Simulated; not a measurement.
Program: an electronic-structure code. Geometries: PBE0-D4/def2-TZVP. ΔE: electronic, gas phase. CCSD(T)/CBS adds triple-zeta CCSD(T) − MP2 to the extrapolated MP2 energy (def2 sets, frozen cores). Functionals use def2-TZVPP. def2 core potentials past Kr. For Ga, Sn outer-core shells are correlated without core-valence functions, which leaves a few kJ/mol of doubt a bond. Scalar relativity is left out up to krypton. Each species was taken in one conformer, which may not be the lowest.

Consider the redistribution: `C[NH][GaH][SH]` + `C[NH][SnH2][SiH3]` → `[SiH3][GaH][SH]` + `C[NH][SnH2][NH]C`.

```json
{"level": "PBE0-D4", "ΔE (kcal/mol)": "11.5"}
{"level": "SCS-MP2/def2-TZVPP", "ΔE (kcal/mol)": "12.0"}
```

Question: What does CCSD(T)/CBS give? (An estimate is asked.)

Answer: The calculation gave: +11.4 kcal/mol. The listed levels differ from it by 0.1, 0.6 kcal/mol.

Largest T1 diagnostic among the species: 0.014.

CCSD(T)/CBS has its own doubt, a few kJ/mol and more with outer-core shells, so smaller differences from it don't rank the levels.

Wall times of runs on species here: PBE0-D4/def2-TZVP vibrational analysis (2 runs), 2.4 to 2.7 min each. They ran on 2 to 4 threads of Intel Xeon Platinum 8259CL (where recorded). Some shared hosts; development build.
